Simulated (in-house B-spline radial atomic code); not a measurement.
**Fr II (Fr+): [Kr] (4d3/2)3 (4d5/2)6 4f14 5s2 5p6 5d10 6s2 6p6 (10p1/2)1 (an excited or competing configuration)**

Computed with a radial B-spline atomic code at the basis-set limit: Dirac-Hartree-Fock, average of the jj configuration, Fermi nucleus of rms radius 5.6951 fm.

Effective charges: Z_r = [3n² - l(l+1)]/(2<r>) from the radius, Z_e = n√(-2ε) from the energy, and Slater's rules. Values are occupation-weighted means over j. An effective charge above Z reflects the relativistic contraction of the inner shells.

```
shell  electrons   ε (eV)  <r> (bohr)     Z_r    Z_e  Slater
   1s          2  -101890      0.0148  101.34  86.54   86.70
   2s          2   -18838     0.06145   97.64  74.42   82.85
   2p          6   -16161     0.05652   88.47  68.93   82.85
   3s          2  -4757.9      0.1596   84.59  56.10   75.75
   3p          6  -3980.4       0.162   77.17  51.31   75.75
   3d         10  -3143.8      0.1485   70.70  45.60   65.85
   4s          2  -1221.4      0.3488   68.80  37.90   59.25
   4p          6  -957.81      0.3709   62.02  33.56   59.25
   4d          9  -641.93      0.3895   53.92  27.48   48.20
   4f         14  -312.22      0.3918   45.94  19.16   37.45
   5s          2  -277.69      0.7465   50.23  22.59   30.20
   5p          6  -194.79      0.8326   43.84  18.92   30.20
   5d         10  -91.528       1.003   34.41  12.97   16.85
   6s          2   -53.79       1.723   31.35  11.93   10.25
   6p          6  -32.293       2.072   25.58   9.24   10.25
  10p          1  -1.5877       25.36    5.88   3.42    2.00
```

The least bound orbital is 10p1/2 at -1.588 eV, and it is also the most diffuse (<r> = 25.36 bohr). The part-filled 4d shell lies below the filled 6p shell in orbital energy.

For the 1s electron the small component carries 11.2 % of the norm, the zero-frequency Breit interaction raises the level by 420.8 eV, self-energy by 280.1 eV, and vacuum polarisation lowers it by 64.53 eV.

Run time: the calculation behind this needed 3.6 s of wall time on one thread (processor not recorded).
